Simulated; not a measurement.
Reactions of H8OSSi3, SMILES `O[SiH](S)[SiH2][SiH3]`.

Computed with an electronic-structure code on PBE0-D4/def2-TZVP structures; ΔE is electronic, products minus reactants. CCSD(T)/CBS is the MP2 limit (def2-TZVPP, def2-QZVPP) plus CCSD(T) − MP2 in def2-TZVPP, frozen cores. This one scheme is used for every species, atoms too. No spin–orbit coupling; open shells (•) take unrestricted orbitals. Spin–orbit coupling would lower the free atoms: a little for O, S, Si. For Se outer-core shells are correlated without core-valence functions, so the limit isn't a true one: a few kJ/mol of doubt a bond, and 10 to 20 or more in all where bonds break to atoms. Scalar relativity is left out up to krypton. Each species was taken in one conformer, which may not be the lowest.

(1) Order these by ΔE at CCSD(T)/CBS, lowest first. (Best estimate.)
A. `O[SiH](S)[SiH2][SiH3]` + `[SiH3]C[SeH]` → `[SiH3]C[Se][SiH3]` + `O[SiH]([SiH3])S`
B. `O[SiH](S)[SiH2][SiH3]` + CH₃OH → `CO[SiH2][SiH3]` + `O[SiH2]S`
C. `O[SiH](S)[SiH2][SiH3]` → `O[SiH2][SiH3]` + `[SiH]S`
D. `O[SiH](S)[SiH2][SiH3]` + H₂ → `O[SiH]([SiH3])S` + SiH₄
E. `O[SiH](S)[SiH2][SiH3]` + NH₃ → `N[SiH](O)[SiH2][SiH3]` + H₂S
F. `O[SiH](S)[SiH2][SiH3]` + CH₃SH → `CS[SiH](O)S` + disilane
G. `O[SiH](S)[SiH2][SiH3]` → 8 H• + O• + S• + 3 Si•
H. `O[SiH](S)[SiH2][SiH3]` + H₂O → `O[SiH](O)[SiH2][SiH3]` + H₂S

Largest T1 diagnostic: 0.016, for `[SiH]S`.

Results:

(1) B (-19.2 kcal/mol), F (-16.3 kcal/mol), A (-12.0 kcal/mol), H (-8.9 kcal/mol), D (-2.6 kcal/mol), E (+1.2 kcal/mol), C (+44.7 kcal/mol), G (+973.0 kcal/mol).

Wall times of runs on species here (2 to 14 atoms): PBE0-D4/def2-TZVPP single point (19 runs), 0.05 to 6 s each on 2 to 4 threads, plus one NVIDIA H100 GPU for one of the runs; PBE0-D4/def2-TZVP vibrational analysis (15 runs), 0.15 s to 2.9 min each on 2 to 4 threads. They ran on various AMD EPYC, Arm Neoverse and Intel Xeon processors (where recorded). Some hosts and some GPUs were shared with other jobs. The program was a development build.
